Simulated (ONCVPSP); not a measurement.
# PBE ONCV dataset for thorium (Th), scalar-relativistic all-electron reference.

ONCVPSP 4.0.1 input, shortened (lines: element, Z, core and valence counts, functional; n l f; lmax; l rc ep ncon nbas qcut; lloc lpopt rc5 dvloc0; l nproj debl; icmod fcfact rcfact), PBE, scalar-relativistic:

```
  Th 90.00   13    4        4      upf
    1    0    2.00
    2    0    2.00
    2    1    6.00
    3    0    2.00
    3    1    6.00
    3    2   10.00
    4    0    2.00
    4    1    6.00
    4    2   10.00
    4    3   14.00
    5    0    2.00
    5    1    6.00
    5    2   10.00
    6    0    2.00
    6    1    6.00
    6    2    2.00
    7    0    2.00
    3
    0    1.95    0.00    3    7    6.70
    1    3.20    0.00    3    7    4.40
    2    3.60    0.00    4    9    3.40
    3    3.45    0.03    5    8    3.20
    4    5    1.45    3.00
    0    2    2.00
    1    2    3.70
    2    2    1.40
    3    2    3.70
    1    0.50    0.00
```

Q: Is a potential produced?

A: No. ONCVPSP 4.0.1 stopped with "ERROR pspot: first pseudo wave function has node, program will stop": the optimised pseudo-wave of the first projector has a node, so the radial equation cannot be inverted for a potential. It happened in the s channel.

Cost: the ONCVPSP run behind this lasted 0.18 s of wall time on one thread (processor not recorded). Command: `oncvpsp.x < Th.dat > Th.out`.
